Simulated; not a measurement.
A set of 12 reactions (substitution), with CCSD(T)/CBS values in kJ/mol:

| reaction | ΔE |
| --- | --- |
| `[CH3][AlH][S][SiH3]` + `O[SiH2][GeH3]` → `CO[SiH2][GeH3]` + `[AlH2][S][SiH3]` | 101.8 |
| `C=CCCCCCCCCCC` + HCl → `CCCl` + `C=CCCCCCCCC` | 25.5 |
| `OC(S)O[SiH3]` + H₂S → `OC(S)S` + `O[SiH3]` | -6.4 |
| `C[SiH]1C[SiH2]C1` + `NB(O)O` → `COB(N)O` + `C1[SiH2]C[SiH2]1` | 98.4 |
| `FC[O][SnH3]` + H₂Te → `FC[TeH]` + `[OH][SnH3]` | 1.8 |
| `Cc1ccccc1O` + `B1CN1` → `CN1BC1` + `Oc1ccccc1` | 25.4 |
| `[SiH3]C/C=C/Cl` + `CC=N` → `C/C=N\C=C\Cl` + `C[SiH3]` | 4.7 |
| `OCC(F)(F)F` + `S[SiH2]S` → `OCS[SiH2]S` + `FC(F)F` | 18.8 |
| `CCCCF` + `CCO` → `CCOCCF` + `CC` | 35.9 |
| `C=[C](N)[AlH2]` + `OBS` → `C=C(N)SBO` + `[AlH3]` | 27.9 |
| `CC(C)I` + `O[SiH](F)[TeH]` → `C[Te][SiH](O)F` + `CCI` | 4.9 |
| `[SiH3]CC[SiH3]` + HI → `[SiH3]CI` + `C[SiH3]` | -17.6 |

Program: an electronic-structure code. Geometries: PBE0-D4/def2-TZVP. ΔE: electronic, gas phase. CBS: MP2 limit from def2 TZ/QZ plus the TZ coupled-cluster correction, frozen cores. This one scheme is used for every species. Double bonds are as drawn, so ΔE can hold a change between cis and trans. DFT in def2-TZVPP. B3LYP here is the variant with VWN-RPA as its local correlation; programs differ in this. def2 core potentials past Kr. For Ge, I, Sn, Te outer-core shells are correlated without core-valence functions, which leaves a few kJ/mol of doubt a bond. Scalar relativity is left out up to krypton. Each species was taken in one conformer, which may not be the lowest.

Task: Give the mean, mean absolute and largest difference (level minus CCSD(T)/CBS, kJ/mol) for: ωB97X-V, ωB97M-V, B2PLYP, PBE, r2SCAN, B3LYP, HF/def2-TZVPP, MP2/def2-TZVPP, SCS-MP2/def2-TZVPP, CCSD/def2-TZVPP, CCSD(T)/def2-TZVPP, SCS-MP2/def2-QZVPP, HF/CBS(def2), MP2/CBS(def2). (An estimate is asked.)

Result: The calculation gave: 
```csv
level,mean,mean absolute,largest
ωB97X-V,0.8,5.4,12.5
ωB97M-V,1.9,3.4,9.4
B2PLYP,-2.0,4.2,-9.6
PBE,-4.2,5.3,-13.7
r2SCAN,-0.9,4.0,-11.9
B3LYP,-3.7,7.0,-16.7
HF/def2-TZVPP,0.5,12.7,23.5
MP2/def2-TZVPP,0.8,2.8,4.6
SCS-MP2/def2-TZVPP,-0.6,2.1,-4.6
CCSD/def2-TZVPP,2.6,4.8,10.7
CCSD(T)/def2-TZVPP,1.5,3.4,8.6
SCS-MP2/def2-QZVPP,-1.3,1.4,-2.6
HF/CBS(def2),0.3,12.5,21.9
MP2/CBS(def2),-0.7,4.6,7.7
```

The largest T1 diagnostic in the set is 0.014, for `[OH][SnH3]` (customary mark 0.02).

CCSD(T)/CBS is a level of theory with its own doubt, and the functionals carry their triple-zeta basis error, so these figures describe this set and don't rank the functionals.

Wall times of runs on species here (2 to 36 atoms): PBE0-D4/def2-TZVPP single point (47 runs), 0.2 to 12 s each on 2 to 11 threads, plus one NVIDIA H100 GPU for 4 of the runs; CCSD(T)/def2-QZVPP single point (10 runs), 0.95 s to 8.6 min each on 2 to 4 threads, plus one NVIDIA H100 GPU for one of the runs; MP2/def2-QZVPP single point (36 runs), 4.2 to 45 s each on 2 to 11 threads, plus one NVIDIA H100 GPU for 4 of the runs; PBE0-D4/def2-TZVP vibrational analysis (38 runs), 1.5 s to 3.5 min each on 2 to 8 threads, plus one NVIDIA H100 GPU for 2 of the runs. They ran on various AMD EPYC, Arm Neoverse and Intel Xeon processors (where recorded). Some hosts and some GPUs were shared with other jobs. The program was a development build.
